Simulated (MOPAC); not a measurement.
MOPAC input (PM3):

```
PM3 PRECISE GNORM=0.05 LET XYZ GEO-OK AUX(PRECISION=9) THREADS=1
C2H9BO3Si

C    -2.11600500 1    1.43148400 1    0.54943600 1
Si   -1.05138600 1    0.40861900 1   -0.58678500 1
C    -1.61241200 1   -1.37964800 1   -0.60301400 1
O     0.51642500 1    0.53598900 1   -0.08808300 1
B     1.59762000 1   -0.20878300 1    0.31106900 1
O     2.77899800 1    0.41058600 1    0.60641400 1
O     1.58129300 1   -1.57168000 1    0.44503200 1
H    -3.15681900 1    1.42456900 1    0.21683200 1
H    -1.77737200 1    2.46895300 1    0.57215600 1
H    -2.08501200 1    1.04383100 1    1.57027700 1
H    -1.11403700 1    0.94583200 1   -1.96715400 1
H    -1.58844300 1   -1.82300200 1    0.39630400 1
H    -1.00703400 1   -1.99227900 1   -1.27584900 1
H    -2.64445200 1   -1.44215500 1   -0.95686800 1
H     2.72367600 1    1.36295400 1    0.48834700 1
H     0.73756500 1   -1.97563400 1    0.23017200 1
```

Output:

```
 *******************************************************************************
 **                                                                           **
 **                              MOPAC v23.2.5                                **
 **                                                                           **
 *******************************************************************************
 ** MOPAC's Digital Object Identifier: https://doi.org/10.5281/zenodo.6511958 **
 **                                                                           **
 ** Please cite the open-source release paper for use of this MOPAC version:  **
 ** J. E. Moussa and J. J. P. Stewart (2026)                                  **
 ** MOPAC: An open-source semiempirical molecular orbital program             **
 ** J. Open Source Softw., 11(119), 8025, https://doi.org/10.21105/joss.08025 **
 *******************************************************************************

                              PM3 CALCULATION RESULTS

 *******************************************************************************
 *  PM3        - The PM3 Hamiltonian to be used
 *  GEO-OK     - OVERRIDE INTERATOMIC DISTANCE AND OTHER SAFETY CHECKS
 *  LET        - OVERRIDE SOME SAFETY CHECKS
 *  PRECISE    - TIGHTER CRITERIA TO BE USED
 *  XYZ        - CARTESIAN COORDINATE SYSTEM TO BE USED
 *  GNORM      - EXIT WHEN GRADIENT NORM DROPS BELOW 0.050
 *  AUX        - OUTPUT AUXILIARY INFORMATION
 *******************************************************************************
PM3 PRECISE GNORM=0.05 LET XYZ GEO-OK AUX(PRECISION=9) THREADS=1
 C2H9BO3Si

   ATOM   CHEMICAL          X               Y               Z
  NUMBER   SYMBOL      (ANGSTROMS)     (ANGSTROMS)     (ANGSTROMS)

     1       C         -2.11600500  *   1.43148400  *   0.54943600  *
     2      Si         -1.05138600  *   0.40861900  *  -0.58678500  *
     3       C         -1.61241200  *  -1.37964800  *  -0.60301400  *
     4       O          0.51642500  *   0.53598900  *  -0.08808300  *
     5       B          1.59762000  *  -0.20878300  *   0.31106900  *
     6       O          2.77899800  *   0.41058600  *   0.60641400  *
     7       O          1.58129300  *  -1.57168000  *   0.44503200  *
     8       H         -3.15681900  *   1.42456900  *   0.21683200  *
     9       H         -1.77737200  *   2.46895300  *   0.57215600  *
    10       H         -2.08501200  *   1.04383100  *   1.57027700  *
    11       H         -1.11403700  *   0.94583200  *  -1.96715400  *
    12       H         -1.58844300  *  -1.82300200  *   0.39630400  *
    13       H         -1.00703400  *  -1.99227900  *  -1.27584900  *
    14       H         -2.64445200  *  -1.44215500  *  -0.95686800  *
    15       H          2.72367600  *   1.36295400  *   0.48834700  *
    16       H          0.73756500  *  -1.97563400  *   0.23017200  *

          CARTESIAN COORDINATES

    NO.       ATOM           X           Y           Z

     1         C         -2.1160      1.4315      0.5494
     2        Si         -1.0514      0.4086     -0.5868
     3         C         -1.6124     -1.3796     -0.6030
     4         O          0.5164      0.5360     -0.0881
     5         B          1.5976     -0.2088      0.3111
     6         O          2.7790      0.4106      0.6064
     7         O          1.5813     -1.5717      0.4450
     8         H         -3.1568      1.4246      0.2168
     9         H         -1.7774      2.4690      0.5722
[...]
  NUMBER   SYMBOL      (ANGSTROMS)     (ANGSTROMS)     (ANGSTROMS)

     1       C         -1.91678627  *   1.04816397  *   0.86393250  *
     2      Si         -1.05563402  *   0.42346965  *  -0.69218349  *
     3       C         -1.58067380  *  -1.34591988  *  -1.07562333  *
     4       O          0.63019033  *   0.53241285  *  -0.53324585  *
     5       B          1.46254102  *  -0.07369401  *   0.35666878  *
     6       O          2.81737086  *   0.15198297  *   0.32123644  *
     7       O          1.21651390  *  -0.95388224  *   1.38942599  *
     8       H         -3.00029994  *   1.09692681  *   0.71956470  *
     9       H         -1.57199716  *   2.05159597  *   1.13106815  *
    10       H         -1.72446499  *   0.39350702  *   1.71966713  *
    11       H         -1.41636239  *   1.31315017  *  -1.85318995  *
    12       H         -1.38057512  *  -2.01593650  *  -0.23367893  *
    13       H         -1.04462994  *  -1.73811111  *  -1.94507594  *
    14       H         -2.65147982  *  -1.39802943  *  -1.29455646  *
    15       H          3.09290963  *   0.74881630  *  -0.35918749  *
    16       H          0.29969835  *  -1.16969524  *   1.48962487  *

                             CARTESIAN COORDINATES

   1    C       -1.916786273     1.048163969     0.863932496
   2   Si       -1.055634021     0.423469651    -0.692183491
   3    C       -1.580673799    -1.345919883    -1.075623332
   4    O        0.630190335     0.532412855    -0.533245849
   5    B        1.462541021    -0.073694006     0.356668777
   6    O        2.817370858     0.151982968     0.321236443
   7    O        1.216513902    -0.953882238     1.389425987
   8    H       -3.000299941     1.096926807     0.719564699
   9    H       -1.571997159     2.051595968     1.131068151
  10    H       -1.724464993     0.393507017     1.719667131
  11    H       -1.416362393     1.313150173    -1.853189951
  12    H       -1.380575115    -2.015936503    -0.233678928
  13    H       -1.044629937    -1.738111106    -1.945075935
  14    H       -2.651479823    -1.398029428    -1.294556458
  15    H        3.092909629     0.748816298    -0.359187495
  16    H        0.299698345    -1.169695238     1.489624869

           Empirical Formula: C2 H9 O3 Si B  =    16 atoms

      MOLECULAR POINT GROUP   :   Cs

                  EIGENVALUES
 -38.32492 -37.62843 -37.18598 -29.77785 -28.32386 -21.03027 -18.75609 -16.37747
 -16.28254 -15.79710 -14.72524 -14.15553 -13.83666 -13.74401 -13.47604 -12.58490
 -12.35268 -11.95441 -11.87801 -10.60545 -10.53828   0.54311   0.83349   1.25024
   1.82094   2.68378   3.09047   4.27025   4.32456   4.39383   4.40226   4.46833
   4.47137   4.52861   4.94292   5.48351   6.60040

              NET ATOMIC CHARGES AND DIPOLE CONTRIBUTIONS

  ATOM NO.   TYPE          CHARGE      No. of ELECS.   s-Pop       p-Pop
    1          C          -0.287809        4.2878     1.16147     3.12634
    2         Si           0.679999        3.3200     0.98121     2.33879
    3          C          -0.287807        4.2878     1.16148     3.12633
    4          O          -0.369846        6.3698     1.71102     4.65883
    5          B           0.020231        2.9798     0.99100     1.98877
    6          O          -0.193780        6.1938     1.71378     4.48000
    7          O          -0.223245        6.2232     1.71954     4.50371
    8          H           0.057361        0.9426     0.94264
    9          H           0.061587        0.9384     0.93841
   10          H           0.050015        0.9500     0.94998
   11          H          -0.096637        1.0966     1.09664
   12          H           0.049903        0.9501     0.95010
   13          H           0.061553        0.9384     0.93845
   14          H           0.057395        0.9426     0.94261
   15          H           0.214080        0.7859     0.78592
   16          H           0.206998        0.7930     0.79300
 DIPOLE           X         Y         Z       TOTAL
 POINT-CHG.    -2.458     0.342    -0.845     2.622
 HYBRID        -0.515     0.092    -0.203     0.561
 SUM           -2.973     0.434    -1.048     3.182

          ATOMIC ORBITAL ELECTRON POPULATIONS

     Atom    s        px        py        pz
    1  C   1.16147   1.03649   1.03819   1.05166
    2 Si   0.98121   0.64048   0.84181   0.85650
    3  C   1.16148   1.03153   1.06150   1.03329
    4  O   1.71102   1.36593   1.68559   1.60730
    5  B   0.99100   0.70591   0.63833   0.64453
    6  O   1.71378   1.34496   1.59600   1.53904
    7  O   1.71954   1.32596   1.61450   1.56325
    8  H   0.94264
    9  H   0.93841
   10  H   0.94998
   11  H   1.09664
   12  H   0.95010
   13  H   0.93845
   14  H   0.94261
   15  H   0.78592
   16  H   0.79300

 **********************
 *                    *
 * JOB ENDED NORMALLY *
 *                    *
 **********************

 == MOPAC DONE ==
```

The geometry given is a B3LYP-D3(BJ)/def2-TZVP minimum.
